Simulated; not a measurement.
Values are calculated unless marked as measured or tabulated.
Kinetic energies: the exact non-interacting value of the Kohn-Sham orbitals and orbital-free approximations, as 100 (|E| - |E exact|)/|E exact|, negative where the magnitude is too small. Species: Cf36+ [Kr] 4d10 4f14 5s2; Eu [Xe] 4f7 6s2; Au [Xe] 4f14 5d10 6s1; Bi3+ [Hg]; Zn [Ar] 3d10 4s2. Code: a radial shooting solver on a logarithmic mesh with Libxc functionals. Model: non-relativistic Kohn-Sham, exchange-only B88, spin-polarised, spherical densities, point nucleus. Every spin shell is full or empty, so the densities are truly spherical. Functionals are evaluated on that one density, not self-consistently.

| functional | Cf36+ | Eu | Au | Bi3+ | Zn |
|---|---|---|---|---|---|
| exact (hartree) | 29203.1 | 10423.9 | 17865.7 | 20094.0 | 1778.12 |
| Thomas-Fermi | -4.38 | -5.02 | -4.65 | -4.55 | -6.36 |
| von Weizsacker | -66.07 | -61.51 | -64.45 | -65.03 | -50.66 |
| TF + vW | +29.55 | +33.47 | +30.91 | +30.41 | +42.98 |
| TF + vW/9 | -0.61 | -0.74 | -0.70 | -0.67 | -0.88 |
| TF + vW/5 | +2.41 | +2.68 | +2.46 | +2.44 | +3.51 |
| LC94 | +0.07 | -0.01 | +0.01 | +0.03 | -0.11 |
| APBEK | +0.09 | +0.03 | +0.04 | +0.05 | -0.02 |
| Perdew 92 | -0.60 | -0.73 | -0.69 | -0.66 | -0.86 |
| Thakkar | -0.78 | -0.73 | -0.79 | -0.78 | -0.56 |
| Pearson | -0.77 | -0.93 | -0.85 | -0.82 | -1.29 |
| LKT | +15.28 | +17.47 | +15.97 | +15.70 | +23.32 |
| DePristo-Kress | -0.16 | -0.20 | -0.21 | -0.19 | -0.20 |
| Ernzerhof | -0.40 | -0.50 | -0.48 | -0.46 | -0.49 |

Timing: 5 timed runs behind this needed 0.12 to 0.2 s of wall time each (median 0.18 s), on one thread (processor not recorded).
